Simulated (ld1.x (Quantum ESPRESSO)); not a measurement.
Building the TM potential for I (LDA (PZ), scalar-relativistic).

- Element: iodine (I)
- Generator: ld1.x (Quantum ESPRESSO) 7.5
- Type: norm-conserving Troullier–Martins (Kleinman–Bylander form)
- Functional: LDA (PZ)
- Relativity: scalar-relativistic
- Frozen core: [Ar] 3d10
- Valence charge: 25
- Reference configuration: 4s2 4p6 4d10 5s2 5p5
- Partial waves: 4p (bound): rc 1.20 bohr; 4d (bound): rc 1.10 bohr; 4f channel at -0.2 Ry: rc 1.10 bohr; 4s (bound): rc 1.25 bohr
- Local potential: the s channel
- Core correction: Bessel-smoothed model core inside 1.05 bohr

Occupied shells without a wave of their own: 5p, 5s. They enter only through the test configuration that unscreens the potential, and ld1.x also counts them in the model core charge.

Is a potential produced?

No. ld1.x (Quantum ESPRESSO) 7.5 stopped with "run_pseudo: Errors in PS-KS equation": the pseudo-atom solver did not find the valence states with the expected number of nodes, which is the usual sign of a ghost state. Before that it printed "Warning: n=2, l=1 expected 0 nodes, found 1".

The run behind this lasted 0.6 s of wall time on one thread (processor not recorded).
